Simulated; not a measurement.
Problem. Fr11+, configuration [Xe] 4f14 5d8. Method: Dirac Kohn-Sham, PBE, spin-unpolarised, spherical densities, point nucleus; open shells are shared between the two j in proportion to 2j + 1; speed of light set to 274.072 atomic units (2 times the physical value, a model run); computed with a radial shooting solver on a logarithmic mesh with Libxc functionals. Some entries of the table are withheld. Estimate them.

| orbital | occ. | eigenvalue (hartree) | r(max) (bohr) |
|---|---|---|---|
| 1s1/2 | 2 | -3381.502 | 0.01095 |
| 2s1/2 | 2 | -592.1209 | 0.06028 |
| 2p1/2 | 2 | (1) | (2) |
| 2p3/2 | 4 | (3) | (4) |
| 3s1/2 | 2 | -150.2198 | 0.1649 |
| 3p1/2 | 2 | -140.3896 | (5) |
| 3p3/2 | 4 | -135.6056 | (6) |
| 3d3/2 | 4 | -117.7950 | 0.1232 |
| 3d5/2 | 6 | -116.5555 | 0.1243 |
| 4s1/2 | 2 | -40.53712 | 0.3637 |
| 4p1/2 | 2 | -36.12135 | 0.3609 |
| 4p3/2 | 4 | -34.92325 | 0.3683 |
| 4d3/2 | 4 | -26.96689 | (7) |
| 4d5/2 | 6 | -26.68787 | (8) |
| 4f5/2 | 6 | -15.89557 | 0.3103 |
| 4f7/2 | 8 | -15.82154 | 0.3114 |
| 5s1/2 | 2 | -12.68156 | 0.7637 |
| 5p1/2 | 2 | -11.03717 | 0.7913 |
| 5p3/2 | 4 | -10.76598 | 0.8067 |
| 5d3/2 | 3.2 | -8.00849 | 0.8793 |
| 5d5/2 | 4.8 | -7.95602 | 0.8847 |
| 6s1/2 | 0 | -5.64643 | 1.532 |
| 6p1/2 | 0 | -5.04983 | 1.630 |
| 6p3/2 | 0 | -4.97296 | 1.657 |

Solution. 
(1) 2p1/2 eigenvalue (hartree): -571.4832
(2) 2p1/2 r(max) (bohr): 0.04608
(3) 2p3/2 eigenvalue (hartree): -550.1106
(4) 2p3/2 r(max) (bohr): 0.04795
(5) 3p1/2 r(max) (bohr): 0.1543
(6) 3p3/2 r(max) (bohr): 0.1581
(7) 4d3/2 r(max) (bohr): 0.3571
(8) 4d5/2 r(max) (bohr): 0.3595

Cost: the run behind this took 0.17 s on one thread (processor not recorded).
